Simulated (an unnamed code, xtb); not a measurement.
## Relative energy of two structures of CH2CuGaSi+

Structure I: a doublet given by its coordinates. Structure II: a doublet given by its coordinates. Both are isolated ions in the gas phase, relaxed with r2SCAN-D4/def2-SVP.

I (Å):

```yaml
atoms:
  - { symbol: C, position_ang: [-0.2451, -1.1884, -1.8326] }
  - { symbol: Cu, position_ang: [-2.8917, -2.7966, -3.7027] }
  - { symbol: Ga, position_ang: [1.7684, -2.0897, -1.9141] }
  - { symbol: Si, position_ang: [-1.7491, -2.1473, -1.9570] }
  - { symbol: H, position_ang: [-0.0678, -0.7307, -0.8399] }
  - { symbol: H, position_ang: [-0.0590, -0.4635, -2.6495] }
```

Close contacts (Å): C1–Ga3 2.21, C1–Si4 1.79, Cu2–Si4 2.19, C1–H5 1.11, C1–H6 1.11.

II (Å):

```xyz
6

C     0.5041    1.2126   -0.6646
Cu   -0.8302    0.3604    0.5152
Ga    2.3465   -2.0090   -0.9364
Si    0.2351   -0.4020   -1.4683
H     1.3955    1.4999   -0.0804
H    -0.0381    2.1060   -1.0287
```

Close contacts (Å): C1–Cu2 1.97, C1–Si4 1.82, Cu2–Si4 2.38, Ga3–Si4 2.71, C1–H5 1.10, C1–H6 1.11.

Task: Estimate E(II) − E(I) at the level CCSD(T)/def2-SVP.

Result: Calculated at CCSD(T)/def2-SVP: E(II) − E(I) = −1.82 kcal/mol, so structure II lies lower.

How the difference moves with the method:

```
             level            geometry  E(II) − E(I) (kcal/mol)  departure from the last row (kcal/mol)  job, with rough time for the two
r2SCAN-D4/def2-SVP  r2SCAN-D4/def2-SVP                     −2.69                                   −0.87             optimisation, 5.5 min
       HF/def2-SVP  r2SCAN-D4/def2-SVP                     +6.16                                   +7.98           part of the CCSD(T) run
      MP2/def2-SVP  r2SCAN-D4/def2-SVP                     +1.66                                   +3.48           part of the CCSD(T) run
  CCSD(T)/def2-SVP  r2SCAN-D4/def2-SVP                     −1.82                                                     single point, 2.4 min
```

HF/def2-SVP, MP2/def2-SVP put the two in the other order. The largest departure from CCSD(T)/def2-SVP is that of HF/def2-SVP, 7.98 kcal/mol. Levels run at GFN2-xTB geometries aren't shown.

With harmonic frequencies from r2SCAN-D4/def2-SVP (ideal gas, rigid rotor, one conformer each, 298.15 K, 1 atm): on the last row, ΔE + ΔZPE = −1.90 kcal/mol. A mode under 50 cm⁻¹ makes harmonic enthalpies and free energies unreliable, so none is given.

Open shells are spin-unrestricted, with notable spin contamination under HF/def2-SVP, MP2/def2-SVP, CCSD(T)/def2-SVP. The correlated steps freeze 20 core orbitals; the filled d shell of Ga is correlated; the last core shell of Cu is correlated, in a basis made for valence electrons. Programs: unnamed code; the last row on 2 threads of Arm Neoverse V2 on a shared host.
